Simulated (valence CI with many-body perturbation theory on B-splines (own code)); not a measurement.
**Energy levels of Rg⁶²⁺**

Computed by valence CI with perturbative core correlation (CI+MBPT): three valence electrons over a frozen Dirac-Fock core [Kr] 4d10, a basis of 7 s, 7 p, 7 d, 7 f, 4 g, 2 h functions for each j, with the one-electron correlation potential Σ1, the two-electron term Σ2, the three-electron term Σ3, Breit, model QED; selected CI, second order for the rest, scaled by the run's own slope (own B-spline code, finite nucleus).

The last digits are not significant, and no measured levels were compared; by estimate large intervals hold to a few tenths of a per cent, small ones and those within an open d or f shell to about a per cent. The list stops below the first excitations out of the core. Only levels of the ground parity were solved; by the run's estimate the other parity begins above the list, which can be wrong where configurations are misplaced. The start configuration was taken from a lighter ion of the sequence.

Levels 1 to 41 of 41, with energies above the lowest level, (4f5/2^3) J=9/2. "Leading %" is the weight of the configuration and term that name the level; weights of strongly mixed levels are sums over their largest components and can fall short. In the jj column 3d3/2^4 stands for four electrons in 3d with j = 3/2.

| No. | Configuration | Term | J | E (cm⁻¹) | Leading % | Leading jj | g |
| --- | --- | --- | --- | --- | --- | --- | --- |
| 1 | 4f³ | ⁴I° | 9/2 | 0 | 54 | 4f5/2^3 (99 %) | 0.821 |
| 2 | 4f³ | ²D° | 3/2 | 81247 | 46 | 4f5/2^3 (99 %) | 0.815 |
| 3 | 4f³ | ²F° | 5/2 | 134900 | 40 | 4f5/2^3 (98 %) | 0.815 |
| 4 | 4f³ | ⁴I° | 11/2 | 324700 | 84 | 4f5/2^2 4f7/2 (100 %) | 0.975 |
| 5 | 4f³ | ²G° | 9/2 | 364880 | 35 | 4f5/2^2 4f7/2 (99 %) | 0.984 |
| 6 | 4f³ | ²K° | 13/2 | 396090 | 61 | 4f5/2^2 4f7/2 (98 %) | 0.986 |
| 7 | 4f³ | ⁴F° | 5/2 | 397720 | 63 | 4f5/2^2 4f7/2 (100 %) | 1.000 |
| 8 | 4f³ | ⁴S° | 3/2 | 400970 | 34 | 4f5/2^2 4f7/2 (99 %) | 1.229 |
| 9 | 4f³ | ²G° | 7/2 | 401090 | 54 | 4f5/2^2 4f7/2 (100 %) | 0.978 |
| 10 | 4f³ | ²L° | 15/2 | 432100 | 54 | 4f5/2^2 4f7/2 (98 %) | 1.000 |
| 11 | 4f³ | ⁴G° | 7/2 | 440550 | 55 | 4f5/2^2 4f7/2 (98 %) | 1.063 |
| 12 | 4f³ | ⁴D° | 5/2 | 461030 | 38 | 4f5/2^2 4f7/2 (99 %) | 1.069 |
| 13 | 4f³ | ⁴D° | 1/2 | 461580 | 66 | 4f5/2^2 4f7/2 (100 %) | 0.209 |
| 14 | 4f³ | ⁴D° | 3/2 | 462380 | 42 | 4f5/2^2 4f7/2 (99 %) | 1.029 |
| 15 | 4f³ | ²I° | 11/2 | 464330 | 45 | 4f5/2^2 4f7/2 (99 %) | 1.025 |
| 16 | 4f³ | ²H° | 9/2 | 498890 | 40 | 4f5/2^2 4f7/2 (96 %) | 1.045 |
| 17 | 4f³ | ²F° | 7/2 | 626200 | 44 | 4f5/2^2 4f7/2 (92 %) | 1.173 |
| 18 | 4f³ | ⁴I° | 13/2 | 679420 | 75 | 4f5/2 4f7/2^2 (98 %) | 1.056 |
| 19 | 4f³ | ²H° | 9/2 | 723170 | 41 | 4f5/2 4f7/2^2 (99 %) | 1.064 |
| 20 | 4f³ | ⁴I° | 15/2 | 733850 | 46 | 4f5/2 4f7/2^2 (96 %) | 1.070 |
| 21 | 4f³ | ²H° | 11/2 | 735140 | 62 | 4f5/2 4f7/2^2 (98 %) | 1.096 |
| 22 | 4f³ | ⁴F° | 7/2 | 738250 | 52 | 4f5/2 4f7/2^2 (99 %) | 1.071 |
| 23 | 4f³ | ⁴S° | 3/2 | 750050 | 42 | 4f5/2 4f7/2^2 (99 %) | 1.293 |
| 24 | 4f³ | ²D° | 5/2 | 774800 | 66 | 4f5/2 4f7/2^2 (99 %) | 1.162 |
| 25 | 4f³ | ⁴G° | 9/2 | 775020 | 53 | 4f5/2 4f7/2^2 (98 %) | 1.112 |
| 26 | 4f³ | ²P° | 1/2 | 795280 | 66 | 4f5/2 4f7/2^2 (100 %) | 0.431 |
| 27 | 4f³ | ²I° | 11/2 | 796540 | 39 | 4f5/2 4f7/2^2 (99 %) | 1.070 |
| 28 | 4f³ | ²I° | 13/2 | 800200 | 84 | 4f5/2 4f7/2^2 (100 %) | 1.043 |
| 29 | 4f³ | ²L° | 17/2 | 809030 | 100 | 4f5/2 4f7/2^2 (100 %) | 1.048 |
| 30 | 4f³ | ²D° | 3/2 | 818960 | 45 | 4f5/2 4f7/2^2 (99 %) | 0.994 |
| 31 | 4f³ | ²F° | 5/2 | 832480 | 47 | 4f5/2 4f7/2^2 (99 %) | 0.961 |
| 32 | 4f³ | ⁴D° | 7/2 | 848400 | 45 | 4f5/2 4f7/2^2 (93 %) | 1.213 |
| 33 | 4f³ | ²G° | 9/2 | 880420 | 69 | 4f5/2 4f7/2^2 (97 %) | 1.051 |
| 34 | 4f³ | ²G° | 7/2 | 911260 | 47 | 4f5/2 4f7/2^2 (96 %) | 1.030 |
| 35 | 4f³ | ²F° | 5/2 | 1008800 | 69 | 4f5/2 4f7/2^2 (91 %) | 0.944 |
| 36 | 4f³ | ⁴I° | 15/2 | 1054800 | 46 | 4f7/2^3 (97 %) | 1.106 |
| 37 | 4f³ | ²G° | 9/2 | 1093800 | 49 | 4f7/2^3 (99 %) | 1.121 |
| 38 | 4f³ | ²H° | 11/2 | 1121600 | 50 | 4f7/2^3 (98 %) | 1.123 |
| 39 | 4f³ | ²D° | 3/2 | 1128000 | 43 | 4f7/2^3 (100 %) | 1.110 |
| 40 | 4f³ | ²F° | 5/2 | 1214500 | 43 | 4f7/2^3 (91 %) | 1.059 |
| 41 | 4f³ | ²F° | 7/2 | 1257300 | 60 | 4f7/2^3 (96 %) | 1.114 |

The ionisation energy to 4f² ³H4 of the next ion comes out as 4035.4 eV. All 41 levels together are meant to be complete up to 2639600 cm⁻¹.

Cost: the run behind this took 42 s of wall time on one thread of Intel Xeon at 2.3 GHz. The host was shared with other jobs, which can slow a run.
